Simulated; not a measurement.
Results of a calculation; reference values are marked as such.
The lawrencium ion Lr27+, 76 electrons, occupied as [Xe] 4f14 5d8. Level of theory: scalar-relativistic Kohn-Sham, r2SCAN, spin-polarised, spherical densities, finite nucleus; open shells are filled with parallel spins first (spin-orbit coupling, left out, can overturn this in heavy ions); meta-GGA in the generalised Kohn-Sham scheme; Fermi nuclear charge, rms radius 5.95 fm (estimated from 0.836 A^(1/3) + 0.57 fm) (a radial shooting solver on a logarithmic mesh with Libxc functionals).

Radial electron density D(r) = 4 pi r^2 rho(r):

```
   r/bohr * D(r) (the largest magnitude, 209, reaches the edge; | marks zero)
0.0005558 |    *
0.0006368 |     *
0.0007237 |      *
0.0008291 |        *
0.0009424 |         *
  0.00108 |           *
 0.001227 |             *
 0.001406 |               *
 0.001598 |                 *
 0.001831 |                   *
 0.002081 |                      *
 0.002384 |                         *
 0.002709 |                           *
 0.003104 |                              *
 0.003528 |                                 *
 0.004042 |                                   *
 0.004593 |                                     *
 0.005263 |                                       *
 0.005981 |                                        *
 0.006853 |                                        *
 0.007788 |                                       *
 0.008852 |                                      *
  0.01014 |                                     *
  0.01153 |                                   *
  0.01321 |                                  *
  0.01501 |                                  *
   0.0172 |                                    *
  0.01954 |                                      *
  0.02239 |                                          *
  0.02545 |                                               *
  0.02916 |                                                   *
  0.03314 |                                                      *
  0.03796 |                                                      *
  0.04315 |                                                    *
  0.04943 |                                                *
  0.05618 |                                            *
  0.06437 |                                           *
  0.07316 |                                             *
  0.08382 |                                                 *
  0.09526 |                                                     *
   0.1091 |                                                    *
    0.124 |                                                *
    0.141 |                                        *
   0.1615 |                                   *
   0.1836 |                                  *
   0.2103 |                                     *
    0.239 |                                        *
   0.2739 |                                      *
   0.3113 |                               *
   0.3566 |                      *
   0.4053 |                *
   0.4643 |             *
   0.5278 |            *
   0.6046 |          *
   0.6872 |       *
   0.7873 |    *
   0.8948 | *
    1.025 |*
    1.165 *
    1.335 *
    1.517 *
    1.738 *
    1.976 *
```

D(r) has 4 maxima, at r = 0.00669, 0.0356, 0.102, 0.245 bohr, and minima at 0.0143, 0.0633, 0.176 bohr, inside which lie 1.80, 10.71, 30.17 electrons.

Run time: the run behind this needed 0.24 s (wall time) on one thread (processor not recorded).
